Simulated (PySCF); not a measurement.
C2H8AsGaOS2

The system: C2H8AsGaOS2, a molecule; neutral, singlet. The structure, one conformer, was relaxed in the gas phase by PBE0-D3(BJ)/def2-SVP. No frequency run checks that it is a minimum.

SMILES: [CH3][Ga]([CH3])[O][As](S)S

Coordinates in Å:
```
S1      1.043    0.952   -1.677
As2    -1.243    1.498   -1.550
S3     -1.648   -0.291   -2.914
O4     -1.428    0.892    0.052
Ga5     0.094   -0.099    0.622
C6      1.079    0.891    1.999
C7     -0.020   -2.008    0.211
H8      1.440    2.111   -1.102
H9     -2.983   -0.079   -2.871
H10     0.657    0.680    2.994
H11     1.009    1.976    1.829
H12     2.141    0.602    2.017
H13     0.979   -2.464    0.147
H14    -0.585   -2.530    1.000
H15    -0.547   -2.155   -0.743
```

Shieldings: GIAO PBE0/pcSseg-1. Shifts are against computed references at the same level: C TMS (σ 184.4 ppm), H TMS (σ 31.27 ppm). Core levels by delta-SCF with SCAN, pcX-2 on the ionised atom and pcseg-1 elsewhere, spin-free X2C (2p3/2 is the spin-free 2p value less a third of a first-order spin-orbit splitting); from the vacuum level, for chosen atoms.

Give the NMR and core-level values of the distinct atoms.


| atoms | bonded to | σ (ppm) | δ (ppm) | core level (eV) |
| --- | --- | --- | --- | --- |
| S1 | 1 As + 1 H | 486.9 | - | 2p3/2 169.46 |
| As2 | 1 O + 2 S | 806.9 | - | - |
| S3 | 1 As + 1 H | 477.7 | - | 2p3/2 168.91 |
| O4 | 1 As + 1 Ga | 124.4 | - | 1s 536.41 |
| Ga5 | 2 C + 1 O | 1330.3 | - | - |
| C6 | 1 Ga + 3 H | 184.3 | 0.1 | 1s 289.77 |
| C7 | 1 Ga + 3 H | 185.5 | -1.1 | 1s 289.59 |
| H8 | 1 S | 28.06 | 3.21 | - |
| H9 | 1 S | 28.97 | 2.30 | - |
| H10 H11 H12 | 1 C | 31.27 | 0.00 | - |
| H13 H14 H15 | 1 C | 30.82 | 0.44 | - |

Values are those of this one static structure, with the three H of a rotating XH3 group averaged; atoms that internal rotation interchanges would show their mean in an NMR spectrum.

By CAM-B3LYP/def2-SVPD (TDDFT singlets, Tamm-Dancoff triplets, ionisation by delta-SCF), where does absorption start, and what does vertical ionisation take?

The lowest singlet lies at 4.71 eV (f 0.038), the strongest of the first 6 at 5.73 eV (f 0.084), the lowest triplet at 3.82 eV; vertical ionisation takes 9.21 eV.

Shieldings and excitations lack spin-orbit coupling, which matters at and next to atoms heavier than Zn.

The 3 runs behind this took 14 min in all, one thread each of Arm Neoverse V1 on a shared host, launched as `OMP_NUM_THREADS=1 python cluster_run.py task.json out`.
